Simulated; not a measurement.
Basis sets compared for Ti(fmdH)3 (C3H9N6Ti). Total charge 0; doublet. Geometry r2SCAN-D4/def2-SVP. The program on 4 threads of Arm Neoverse V2 on a shared host; times are rough, and most runs start from earlier orbitals.

```
atom    x (Å)    y (Å)    z (Å)
 Ti1   0.0957   0.1389  -0.1528
  N2  -0.8169  -1.7359   0.2757
  C3  -0.9641  -1.4121   1.5513
  N4  -0.5089  -0.2072   1.8588
  H5  -1.1324  -2.6568  -0.0060
  H6  -1.4287  -2.0901   2.2964
  H7  -0.6183   0.0963   2.8194
  N8  -0.1935   0.0993  -2.2121
  C9  -1.4378   0.5559  -2.0630
 N10  -1.7214   1.0429  -0.8722
 H11   0.0347  -0.3141  -3.1096
 H12  -2.1918   0.4793  -2.8752
 H13  -2.7020   1.2427  -0.7015
 N14   2.1450  -0.4239   0.1943
 C15   2.3796   0.8231   0.5482
 N16   1.4188   1.6950   0.2391
 H17   2.7904  -1.1146   0.5645
 H18   3.2881   1.1265   1.1110
 H19   1.5632   2.6547   0.5337
```

The 6-31G sets use Cartesian d functions. No other spin state of charge 0 was run.

Binding counts from free atoms (Ti triplet, N quartet, C triplet, H doublet) in the same basis, without a counterpoise term.

```tsv
level	functions	energy (Eh)	HOMO (eV)	LUMO (eV)	binding per atom (eV)	wall time
HF/STO-3G	72	-1279.8273	-1.48	8.05	3.09	1.5 s
HF/6-31G	128	-1293.8359	-8.48	3.37	2.41	4.2 s
PBE-D4/def2-SVP	202	-1296.6742	-2.28	-1.72	4.50	7 s
PBE0-D4/def2-SVP	202	-1296.7059	-4.35	-0.46	4.32	12 s
```

Task: Estimate the rows for PBE-D4/def2-TZVP, PBE0-D4/def2-TZVP.

Result: 
```csv
level,functions,energy (Eh),HOMO (eV),LUMO (eV),binding per atom (eV),wall time
PBE-D4/def2-TZVP,378,-1297.2892,-2.51,-1.97,–,14 s
PBE0-D4/def2-TZVP,378,-1297.3156,-4.46,-0.63,4.27,1.8 min
```
